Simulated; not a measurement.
Kinetic energies: the exact non-interacting value of the Kohn-Sham orbitals and orbital-free approximations, in hartree. Species: Ag+ [Kr] 4d10; P4+ [Ne] 3s1; C3+ [He] 2s1. Calculated with a radial shooting solver on a logarithmic mesh with Libxc functionals: non-relativistic Kohn-Sham, exchange-only B88, spin-polarised, spherical densities, point nucleus. Every spin shell is full or empty, so the densities are truly spherical. Functionals are evaluated on that one density, not self-consistently.

functional          Ag+      P4+      C3+
exact           5197.51  336.725  34.7122
Thomas-Fermi     4917.4   311.79   31.259
TF + vW          7121.4   523.51   64.068
TF + vW/9        5162.3   335.31   34.904
TF + vW/5        5358.2   354.13   37.821
Thakkar          5169.1   336.90   34.911
Pearson          5148.9   331.30   33.341
DePristo-Kress   5193.2   337.28   34.677
Ernzerhof        5177.3   337.82   35.873

Time and hardware: 3 timed runs behind this took 0.12 to 0.3 s of wall time each, on one thread (processor not recorded).
